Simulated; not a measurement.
C2H10N2Sn (`[CH3][Sn]([CH3])([NH2])[NH2]`) at its PBE0-D4/def2-TZVP geometry, where that method's forces vanish. Charge 0, multiplicity 1. Sn: def2 effective core potential.

```
atom   x (Å)   y (Å)   z (Å)
  C1  -0.878  -0.987  -1.573
 Sn2   0.120   0.112  -0.030
  C3  -0.578  -0.369   1.936
  N4  -0.030   2.061  -0.575
  N5   2.136  -0.098   0.049
  H6  -0.461  -0.711  -2.542
  H7  -1.945  -0.761  -1.571
  H8  -0.747  -2.059  -1.421
  H9  -1.647  -0.168   2.019
 H10  -0.043   0.236   2.668
 H11  -0.403  -1.424   2.154
 H12  -0.969   2.379  -0.777
 H13   0.381   2.705   0.088
 H14   2.462  -0.987   0.407
 H15   2.602   0.072  -0.833
```

(1) For each bond, give half the difference of the two atoms' forces along it (eV/Å; positive pushes the atoms apart) under PBE-D4, r2SCAN-D4, B3LYP-D4, ωB97M-V in def2-TZVPP. (An estimate is asked.)

Results:

(1) The program gave:
```json
{"bond": "C1–Sn2", "length (Å)": "2.141", "PBE-D4": "-0.02", "r2SCAN-D4": "0.03", "B3LYP-D4": "0.11", "ωB97M-V": "-0.03"}
{"bond": "C1–H6", "length (Å)": "1.090", "PBE-D4": "0.08", "r2SCAN-D4": "-0.03", "B3LYP-D4": "-0.08", "ωB97M-V": "-0.03"}
{"bond": "C1–H7", "length (Å)": "1.091", "PBE-D4": "0.08", "r2SCAN-D4": "-0.03", "B3LYP-D4": "-0.08", "ωB97M-V": "-0.03"}
{"bond": "C1–H8", "length (Å)": "1.091", "PBE-D4": "0.09", "r2SCAN-D4": "-0.02", "B3LYP-D4": "-0.08", "ωB97M-V": "-0.03"}
{"bond": "Sn2–C3", "length (Å)": "2.141", "PBE-D4": "-0.02", "r2SCAN-D4": "0.03", "B3LYP-D4": "0.11", "ωB97M-V": "-0.03"}
{"bond": "Sn2–N4", "length (Å)": "2.029", "PBE-D4": "0.15", "r2SCAN-D4": "0.07", "B3LYP-D4": "0.16", "ωB97M-V": "0.01"}
{"bond": "Sn2–N5", "length (Å)": "2.029", "PBE-D4": "0.15", "r2SCAN-D4": "0.07", "B3LYP-D4": "0.16", "ωB97M-V": "0.01"}
{"bond": "C3–H9", "length (Å)": "1.091", "PBE-D4": "0.09", "r2SCAN-D4": "-0.02", "B3LYP-D4": "-0.08", "ωB97M-V": "-0.03"}
{"bond": "C3–H10", "length (Å)": "1.090", "PBE-D4": "0.08", "r2SCAN-D4": "-0.03", "B3LYP-D4": "-0.08", "ωB97M-V": "-0.03"}
{"bond": "C3–H11", "length (Å)": "1.091", "PBE-D4": "0.08", "r2SCAN-D4": "-0.03", "B3LYP-D4": "-0.08", "ωB97M-V": "-0.03"}
{"bond": "N4–H12", "length (Å)": "1.011", "PBE-D4": "0.22", "r2SCAN-D4": "0.03", "B3LYP-D4": "-0.05", "ωB97M-V": "-0.02"}
{"bond": "N4–H13", "length (Å)": "1.012", "PBE-D4": "0.21", "r2SCAN-D4": "0.02", "B3LYP-D4": "-0.05", "ωB97M-V": "-0.02"}
{"bond": "N5–H14", "length (Å)": "1.011", "PBE-D4": "0.22", "r2SCAN-D4": "0.03", "B3LYP-D4": "-0.05", "ωB97M-V": "-0.02"}
{"bond": "N5–H15", "length (Å)": "1.012", "PBE-D4": "0.21", "r2SCAN-D4": "0.02", "B3LYP-D4": "-0.05", "ωB97M-V": "-0.02"}
```

B3LYP here is the variant with VWN-RPA as its local correlation; programs differ in this.

Wall-clock times of runs on this molecule (15 atoms): PBE-D4/def2-TZVPP single point, 3.6 s; PBE0-D4/def2-TZVPP single point, 4.2 s; r2SCAN-D4/def2-TZVPP single point, 6.5 s; B97M-V/def2-TZVPP single point, 12 s; PBE0-D4/def2-TZVP relaxation, 38 s; PBE0-D4/def2-TZVP vibrational analysis, 4.6 min. They ran on 4 threads of Arm Neoverse V2. The hosts were shared, so the times are rough. The program was a development build.
